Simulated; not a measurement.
CH₄ClGaSe, SMILES `[CH3][Ga]([Cl])[SeH]`, 8 atoms. The species carries charge 0 and has multiplicity 1. Correlated methods include outer-core shells of Ga, Se, which these sets cover unevenly. Scalar relativity is left out up to krypton. All runs use 4 threads of an Intel Xeon Platinum 8488C on a shared host. Correlated methods freeze the cores.

How many basis functions does each run have, and how long does it take? RKS PBE0-D4/def2-TZVPP energy; RKS PBE0-D4/def2-TZVP relaxation (21 steps); RHF-CCSD(T)/def2-SVP energy; RKS PBE0-D4/def2-TZVP frequencies; RKS PBE0-D4/def2-SVP energy; RHF-CCSD(T)/def2-TZVPP energy; RHF-MP2/def2-QZVPP energy; RKS PBE0-D4/def2-QZVPP energy; RKS r2SCAN-D4/def2-TZVPP energy and forces; RKS B3LYP-D4/def2-TZVPP energy and forces; RKS ωB97M-V/def2-SVP energy; RKS HSE06 (plane-wave form)-D4/def2-TZVPP energy. (Best estimate.)

Computed: Other jobs shared the machine, so times are rough.

```json
{"level": "RKS PBE0-D4/def2-SVP", "job": "energy", "functions": "116", "wall time": "1.1 s", "peak host memory (GiB)": "0.49"}
{"level": "RKS PBE0-D4/def2-TZVPP", "job": "energy", "functions": "225", "wall time": "2.6 s", "peak host memory (GiB)": "0.83"}
{"level": "RKS HSE06 (plane-wave form)-D4/def2-TZVPP", "job": "energy", "functions": "225", "wall time": "2.8 s", "peak host memory (GiB)": "0.87"}
{"level": "RKS r2SCAN-D4/def2-TZVPP", "job": "energy and forces", "functions": "225", "wall time": "3 s", "peak host memory (GiB)": "0.37"}
{"level": "RKS ωB97M-V/def2-SVP", "job": "energy", "functions": "116", "wall time": "3.3 s", "peak host memory (GiB)": "0.49"}
{"level": "RKS B3LYP-D4/def2-TZVPP", "job": "energy and forces", "functions": "225", "wall time": "3.7 s", "peak host memory (GiB)": "0.83"}
{"level": "RHF-CCSD(T)/def2-SVP", "job": "energy", "functions": "116", "wall time": "5.5 s", "peak host memory (GiB)": "0.57"}
{"level": "RKS PBE0-D4/def2-QZVPP", "job": "energy", "functions": "425", "wall time": "7.5 s", "peak host memory (GiB)": "2"}
{"level": "RHF-MP2/def2-QZVPP", "job": "energy", "functions": "425", "wall time": "17 s", "peak host memory (GiB)": "2.3"}
{"level": "RKS PBE0-D4/def2-TZVP", "job": "relaxation (21 steps)", "functions": "188", "wall time": "58 s", "peak host memory (GiB)": "0.66"}
{"level": "RHF-CCSD(T)/def2-TZVPP", "job": "energy", "functions": "225", "wall time": "88 s", "peak host memory (GiB)": "3.6"}
{"level": "RKS PBE0-D4/def2-TZVP", "job": "frequencies", "functions": "188", "wall time": "100 s", "peak host memory (GiB)": "0.66"}
```

B3LYP here is the variant with VWN-RPA as its local correlation; programs differ in this.
